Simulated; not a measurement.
Reaction (ligand exchange at the Si–F bond): `C[Si](F)(F)F` + `N=C=O` → `C[Si](F)(F)N=C=O` + H–F

Calculated with an electronic-structure code (gas phase, PBE0-D4/def2-TZVP geometries, no zero-point term in ΔE). CCSD(T)/CBS adds triple-zeta CCSD(T) − MP2 to the extrapolated MP2 energy (def2 sets, frozen cores). This one scheme is used for every species. DFT in def2-TZVPP. One conformer a species, not always the lowest.

(1) Is it downhill or uphill in electronic energy at CCSD(T)/CBS, and by how much? (Best estimate.)

(2) What do these levels give: r2SCANh-D4, BHLYP-D4, ωB97X-V, PBE0, BHLYP, CCSD/def2-SVP? (Estimate.)

Largest T1 diagnostic among the species: 0.018.

Results:

(1) The program gave: Uphill: ΔE = +0.52 eV.

(2) The calculation gave: r2SCANh-D4 0.57, BHLYP-D4 0.52, ωB97X-V 0.56, PBE0 0.54, BHLYP 0.58, CCSD/def2-SVP 0.47 eV.

From r2SCAN to r2SCAN0 (25 % exact exchange), in def2-TZVPP and without D4, ΔE moves by −0.04 eV. At CCSD(T), def2-SVP lies −0.04 eV from the extrapolated value and def2-TZVPP +0.02 eV. In def2-TZVPP, CCSD(T) changes the Hartree–Fock value by −0.04 eV (the triples alone add −0.01 eV) and MP2 changes it by −0.09 eV.

Wall times of runs on species here (2 to 10 atoms): PBE0-D4/def2-TZVPP single point (4 runs), 0.15 to 4.4 s each; PBE0-D4/def2-TZVP vibrational analysis (4 runs), 1.2 s to 3.6 min each. They ran on 2 to 4 threads (processor not recorded). The program was a development build.
